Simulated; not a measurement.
The numbers below are computed, except where a source is named.
Q: The mean radii <r> (bohr) of the occupied orbitals of an atom or ion are listed with their occupations. Code: a radial shooting solver on a logarithmic mesh with Libxc functionals. Model: Dirac Kohn-Sham, PBEsol, spin-unpolarised, spherical densities, finite nucleus; Fermi nuclear charge, rms radius of each element as measured or else 0.836 A^(1/3) + 0.57 fm.

| orbital | occ. | <r> |
|---|---|---|
| 1s1/2 | 2 | 0.01389 |
| 2s1/2 | 2 | 0.05752 |
| 2p1/2 | 2 | 0.04661 |
| 2p3/2 | 4 | 0.05670 |
| 3s1/2 | 2 | 0.1497 |
| 3p1/2 | 2 | 0.1406 |
| 3p3/2 | 4 | 0.1588 |
| 3d3/2 | 4 | 0.1370 |
| 3d5/2 | 6 | 0.1424 |
| 4s1/2 | 2 | 0.3259 |
| 4p1/2 | 2 | 0.3243 |
| 4p3/2 | 4 | 0.3606 |
| 4d3/2 | 4 | 0.3579 |
| 4d5/2 | 6 | 0.3689 |
| 4f5/2 | 6 | 0.3597 |
| 4f7/2 | 8 | 0.3652 |
| 5s1/2 | 2 | 0.6830 |
| 5p1/2 | 2 | 0.7116 |
| 5p3/2 | 4 | 0.7911 |
| 5d3/2 | 4 | 0.8918 |
| 5d5/2 | 6 | 0.9204 |
| 6s1/2 | 2 | 1.507 |
| 6p1/2 | 2 | 1.675 |
| 6p3/2 | 4 | 1.886 |
| 5f5/2 | 2 | 1.476 |

Name the element and its charge. Open shells, if any, fill j = l - 1/2 first.

A: Z = 91, protactinium, charge +3: Pa3+ in [Rn] 5f2. The 1s radius gives Z: for a bare nucleus <r> = (2 gamma + 1)/(2Z) with gamma = sqrt(1 - (Z/c)^2), 0.01371 bohr for Z = 91, and screening makes it slightly larger (0.01389 here). The occupations add up to 88, and the charge is Z minus that.

Time and hardware: the calculation behind this took 0.21 s (wall time) on one thread (processor not recorded).
